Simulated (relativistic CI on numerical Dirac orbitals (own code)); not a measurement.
Computed by Dirac-Coulomb-Breit CI, separate exchange-only KLI orbitals for each configuration, QED by a radiative potential, unscaled Slater integrals (own radial code, finite nucleus).

The strongest absorption lines from the ground level of an ion, among the configurations computed and to levels below about 1320 eV (vacuum wavelength in Å, gf): 16.110 (0.0032), 16.299 (0.014), 16.614 (0.0031), 20.584 (0.8), 20.628 (1.4), 21.247 (0.0065), 21.526 (0.6), 22.561 (0.16).

Question: Which ion is it?
A. Fr LXVII
B. Pb LX
C. Fr LXV
D. Ir LV

Answer: C. Fr LXV has 23 electrons and the ground level 3s2.3p6.3d5 2D_5/2; the strongest line goes to 3s2.3p5.3d6 2D°_5/2. The pattern of lines fixes the number of electrons, and along that sequence the line energies rise steadily with the charge (about as its square where n changes within one kind of shell, about linearly where n is kept but much faster in heavy ions where fine structure, which grows about as Z⁴, sets the gap, and irregularly where shells cross), which fixes Z. Configurations outside the model, such as inner-shell arrays, can give stronger lines. At this charge energies of transitions that change n are usually good to better than 1 %, and those within a shell (Δn = 0) to a few per cent.

LS names give the leading component of a level, which can be under half, so a name can repeat, a term be missing and a line seem to break the LS rules.

Run time: the run behind this took 0.99 s of wall time on one thread (processor not recorded).
